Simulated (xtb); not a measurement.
xtb input (GFN-FF):

```bash
xtb mol.xyz --gfnff --opt tight --chrg 0 --uhf 0
```
mol.xyz:
```
3

Zr     0.00177991     0.00247453    -0.04397706
H      1.53398685    -0.06285687     0.94231603
H     -1.60518343    -0.03612437     0.81676637
```

Output:

```
           -------------------------------------------------
          |                Calculation Setup                |
           -------------------------------------------------

          ==================== Thresholds ====================
          CN  :   150.00000
          rep :   500.00000
          disp:  2500.00000
          HB1 :   250.00000
          HB2 :   450.00000

          Pauling EN used:
          Z : 1  EN :  2.20
          Z :40  EN :  1.33
          electric field strengths (au): 0.000

           -------------------------------------------------
          |           Force Field Initialization            |
           -------------------------------------------------

          distances ...
          ----------------------------------------
          generating topology and atomic info file ...
          pair mat ...
          computing topology distances matrix with Floyd-Warshall algo ...
          making topology EEQ charges ...
          #fragments for EEQ constrain: 1
          ----------------------------------------
          generating topology and atomic info file ...
          pair mat ...
          computing topology distances matrix with Floyd-Warshall algo ...
          making topology EEQ charges ...
          #fragments for EEQ constrain: 1
          rings ...
          # BATM   0
          # H in HB   2

  atom   neighbors  erfCN metchar sp-hybrid imet pi  qest     coordinates
    1  Zr      2    1.89   0.09         1    2    0   0.307    0.003364    0.004676   -0.083105
    2  H       1    0.96   0.01         0    0    0  -0.153    2.898815   -0.118782    1.780719
    3  H       1    0.96   0.01         0    0    0  -0.153   -3.033357   -0.068265    1.543465

          #atoms :   3
          #bonds :   2
          #angl  :   1
          #tors  :   0
          #nmol  :   1
          #optfrag :   1
           -------------------------------------------------
          |                   G F N - F F                   |
          |          A general generic force-field          |
          |                  Version 1.0.3                  |
           -------------------------------------------------
          Number of HB bonds (bound hydrogen)     0
          Number of HB bonds (unbound hydrogen)   0
          Number of XB bonds                      0

 E+G (total)                   0 d,  0 h,  0 min,  0.000 sec
 distance/D3 list               ...        0 min,  0.000 sec (  1.120%)
 non bonded repulsion           ...        0 min,  0.000 sec ( 21.881%)
[...]
     iter. time                 ...        0 min,  0.000 sec
 * total energy  :    -0.2351782 Eh     change       -0.2282659E-07 Eh
   gradient norm :     0.0000075 Eh/α   predicted    -0.1198911E-07 ( -47.48%)
   displ. norm   :     0.0010549 α      lambda       -0.3410773E-08
   maximum displ.:     0.0007993 α      in ANC's #2, #1, #3, ...

   *** GEOMETRY OPTIMIZATION CONVERGED AFTER 11 ITERATIONS ***

------------------------------------------------------------------------
 total energy gain   :        -0.0118739 Eh       -7.4510 kcal/mol
 total RMSD          :         0.8343210 a0        0.4415 Å
 total power (kW/mol):        -2.8340922 (step)********** (real)
------------------------------------------------------------------------

 ANCopt (total)                0 d,  0 h,  0 min,  0.001 sec
 optimizer setup                ...        0 min,  0.000 sec (  7.362%)
 model hessian                  ...        0 min,  0.000 sec (  7.586%)
 ANC generation                 ...        0 min,  0.000 sec (  8.416%)
 coordinate transformation      ...        0 min,  0.000 sec (  2.951%)
 single point calculation       ...        0 min,  0.000 sec ( 14.948%)
 optimization log               ...        0 min,  0.000 sec ( 14.406%)
 hessian update                 ...        0 min,  0.000 sec (  1.492%)
 rational function              ...        0 min,  0.000 sec ( 19.701%)

================
 final structure:
================
3
 xtb: 6.7.1
Zr          -0.02312029938259       -0.03214317088141        0.57124445701496
H            1.63093155420138       -0.04626755610223        0.63808457043571
H           -1.67722792481879       -0.01809598301636        0.50577631254933

 Bond Distances (Angstroems)
 ---------------------------
Zr1-H2=1.6555        Zr1-H3=1.6555        H2-Zr1=1.6555        H3-Zr1=1.6555
 Zr H  Rav=1.6555 sigma=0.0000  Rmin=1.6555  Rmax=1.6555     2

 selected bond angles (degree)
 --------------------
H3-Zr1-H2=179.95

 selected dihedral angles (degree)
 ---------------------------------

           -------------------------------------------------
          |                Final Singlepoint                |
           -------------------------------------------------
         :::::::::::::::::::::::::::::::::::::::::::::::::::::
         ::                     SUMMARY                     ::
         :::::::::::::::::::::::::::::::::::::::::::::::::::::
         :: total energy              -0.235178220180 Eh    ::
         :: gradient norm              0.000007452643 Eh/a0 ::
         ::.................................................::
         :: bond energy               -0.189242076717 Eh    ::
         :: angle energy               0.000000001708 Eh    ::
         :: torsion energy             0.000000000000 Eh    ::
         :: repulsion energy           0.002486695429 Eh    ::
         :: electrostat energy        -0.047851461846 Eh    ::
         :: dispersion energy         -0.000571378754 Eh    ::
         :: HB energy                  0.000000000000 Eh    ::
         :: XB energy                  0.000000000000 Eh    ::
         :: bonded atm energy          0.000000000000 Eh    ::
         :: external energy            0.000000000000 Eh    ::
         :: add. restraining           0.000000000000 Eh    ::
         :: total charge               0.000000000000 e     ::
         :::::::::::::::::::::::::::::::::::::::::::::::::::::

           -------------------------------------------------
          |                Property Printout                |
           -------------------------------------------------

molecular dipole:
                 x           y           z       tot (Debye)
 q only:        0.000       0.000      -0.000       0.001
           -------------------------------------------------
          |                Geometry Summary                 |
           -------------------------------------------------

      molecular mass/u    :       93.2395231
   center of mass at/Å    :       -0.0231209      -0.0321440       0.5712593
  moments of inertia/u·Å² :        0.9325855E-06   0.5524634E+01   0.5524635E+01
rotational constants/cm⁻¹ :        0.1807623E+08   0.3051357E+01   0.3051357E+01

 * 2 selected distances

     #   Z          #   Z                                           value/Å
     1  40 Zr       2   1 H                                       1.6554622 (min)
     1  40 Zr       3   1 H                                       1.6554625 (max)

 * 1 distinct bonds (by element types)

   Z      Z             #   av. dist./Å        max./Å        min./Å
   1 H   40 Zr          2     1.6554623     1.6554625     1.6554622

optimized geometry written to: xtbopt.xyz

           -------------------------------------------------
          | TOTAL ENERGY               -0.235178220180 Eh   |
          | GRADIENT NORM               0.000007452643 Eh/α |
           -------------------------------------------------
########################################################################
[WARNING] Runtime exception occurred
-1- gfnff_setup: Could not read topology file.
########################################################################

------------------------------------------------------------------------
------------------------------------------------------------------------
 total:
 SCF:
 ANC optimizer:
Note: The following floating-point exceptions are signalling: IEEE_UNDERFLOW_FLAG IEEE_DENORMAL
normal termination of xtb
```

GFN-FF is a force field and does not distinguish spin states. The bent input geometry is the B3LYP-D3(BJ)/def2-TZVP one for singlet ZrH2, an excited state: at that geometry the triplet lies 0.18 eV lower at CCSD(T)/CBS(def2-TZVPPD,def2-QZVPPD).
